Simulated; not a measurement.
All-electron atom: Lr XXIX in [Xe] 4f14 5d7. Method: Dirac Kohn-Sham, relativistic LDA (MacDonald-Vosko exchange, VWN5 correlation), spin-unpolarised, spherical densities, finite nucleus; open shells fill j = l - 1/2 first; Fermi nuclear charge, rms radius 5.95 fm (estimated from 0.836 A^(1/3) + 0.57 fm); computed with a radial shooting solver on a logarithmic mesh with Libxc functionals.

Spin-orbit splittings of the eigenvalues, e(l+1/2) - e(l-1/2), with zeta = 2 splitting/(2l+1) and mean radii in bohr:

shell  occ.  splitting (eV)  zeta (eV)  <r> j=l-1/2  <r> j=l+1/2
2p        6            6707       4471      0.03757      0.04935
3p        6            1595       1063       0.1154       0.1363
3d       10           301.4      120.5       0.1167       0.1226
4p        6           444.2      296.1       0.2618       0.3008
4d       10           78.50      31.40       0.2928       0.3036
4f       14           22.61      6.460       0.2831       0.2882
5p        6           133.7      89.15       0.5281       0.5925
5d        7           22.71      9.085       0.6162       0.6333
6p        0               ?          ?       0.9249        1.010

Estimate the 6p splitting.

Answer. 53.80 eV (zeta = 35.87 eV).

Timing: the calculation behind this took 0.14 s on one thread (processor not recorded).
